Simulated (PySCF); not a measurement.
C₄H₁₆Ga₂N₂, neutral, multiplicity 1.

```xyz
24

Ga     1.4752     0.0000     0.0003
Ga    -1.4752     0.0000     0.0003
N      0.0000     1.3893     0.0038
H      0.0000     2.0006    -0.8118
H      0.0000     1.9965     0.8226
C      2.3624     0.0000     1.7665
H      3.0031    -0.8869     1.8953
H      1.6238     0.0000     2.5847
H      3.0031     0.8869     1.8953
C      2.3514     0.0000    -1.7713
H      2.9913    -0.8869    -1.9042
H      2.9913     0.8869    -1.9042
H      1.6076     0.0000    -2.5849
N      0.0000    -1.3893     0.0038
H      0.0000    -2.0006    -0.8118
H      0.0000    -1.9965     0.8226
C     -2.3624     0.0000     1.7665
H     -3.0031    -0.8869     1.8953
H     -3.0031     0.8869     1.8953
H     -1.6238     0.0000     2.5847
C     -2.3514     0.0000    -1.7713
H     -2.9913    -0.8869    -1.9042
H     -1.6076     0.0000    -2.5849
H     -2.9913     0.8869    -1.9042
```
Charge 0, spin multiplicity 1.

Geometry optimised at PBE0-D3(BJ)/def2-SVP. The isomer is the one that the SMILES or the coordinates give; other isomers of the formula were not compared. The values are those of a single conformer.

Method: PySCF with B3LYP/pcSseg-1. Non-relativistic, no solvent.

Computed absolute GIAO shielding of each atom: isotropic value and principal components (ppm):
| atom | σ(iso) | σ11 | σ22 | σ33 | span |
|---|---|---|---|---|---|
| Ga1 | 1349.7 | 1240.2 | 1244.2 | 1564.6 | 324.4 |
| Ga2 | 1349.7 | 1240.2 | 1244.2 | 1564.6 | 324.4 |
| N3 | 225.4 | 218.2 | 228.0 | 230.1 | 11.8 |
| H4 | 31.1 | 26.0 | 26.4 | 40.9 | 14.9 |
| H5 | 31.1 | 26.0 | 26.4 | 40.9 | 14.9 |
| C6 | 188.1 | 183.8 | 189.5 | 191.1 | 7.3 |
| H7 | 31.7 | 26.9 | 28.2 | 40.0 | 13.1 |
| H8 | 31.7 | 26.1 | 30.9 | 37.9 | 11.8 |
| H9 | 31.7 | 26.9 | 28.2 | 40.0 | 13.1 |
| C10 | 188.1 | 183.8 | 189.5 | 191.1 | 7.3 |
| H11 | 31.7 | 26.9 | 28.2 | 40.0 | 13.1 |
| H12 | 31.7 | 26.9 | 28.2 | 40.0 | 13.1 |
| H13 | 31.7 | 26.1 | 31.0 | 37.9 | 11.8 |
| N14 | 225.4 | 218.2 | 228.0 | 230.1 | 11.8 |
| H15 | 31.1 | 26.0 | 26.4 | 40.9 | 14.9 |
| H16 | 31.1 | 26.0 | 26.4 | 40.9 | 14.9 |
| C17 | 188.1 | 183.8 | 189.5 | 191.1 | 7.3 |
| H18 | 31.7 | 26.9 | 28.2 | 40.0 | 13.1 |
| H19 | 31.7 | 26.9 | 28.2 | 40.0 | 13.1 |
| H20 | 31.7 | 26.1 | 30.9 | 37.9 | 11.8 |
| C21 | 188.1 | 183.8 | 189.5 | 191.1 | 7.3 |
| H22 | 31.7 | 26.9 | 28.2 | 40.0 | 13.1 |
| H23 | 31.7 | 26.1 | 31.0 | 37.9 | 11.8 |
| H24 | 31.7 | 26.9 | 28.2 | 40.0 | 13.1 |
